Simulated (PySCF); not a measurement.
# U⁷⁸⁺: ionisation energy

U⁷⁸⁺ [Ne] 3s2 3p2 [3p1/2^2, M_J = 0] → U⁷⁹⁺ [Ne] 3s2 3p1 [3p1/2^1, M_J = 1/2], as a difference of total energies. All numbers are calculated (PySCF 2.14, the two-component X2C-1e Hamiltonian, in an uncontracted even-tempered set (17 s from 31 bohr⁻², ratio 2.4; 15 p from 41 bohr⁻², ratio 2.4; 4 d from 130 bohr⁻², ratio 2.6; 4 f from 200 bohr⁻², ratio 2.6)). Correlated levels: 1s2 frozen; the 50 highest virtual spinors dropped. "Screened" scales the spin-orbit matrix elements by Boettger's factors to mimic the two-electron term; Breit and QED terms are absent.

```
                    method  ionisation energy (eV)
           GHF (spin-free)                 10677.6
          GMP2 (spin-free)                 10678.6
 GHF (screened spin-orbit)                 11428.4
GMP2 (screened spin-orbit)                 11430.3
```

Breit and QED terms and the two-electron picture change are absent.

The spin-free rows relax to the high-spin LS determinant and lack the spin-orbit shift.

The labels give the starting determinants; with spin-orbit coupling the two ends relaxed to ⟨J²⟩ = 0.00, ⟨L²⟩ = 1.38, ⟨S²⟩ = 1.38 and ⟨J²⟩ = 0.75, ⟨L²⟩ = 2.07, ⟨S²⟩ = 0.82.

For comparison: 11410 ± 120 eV (theoretical estimate listed by NIST; NIST Atomic Spectra Database, ionization energies).
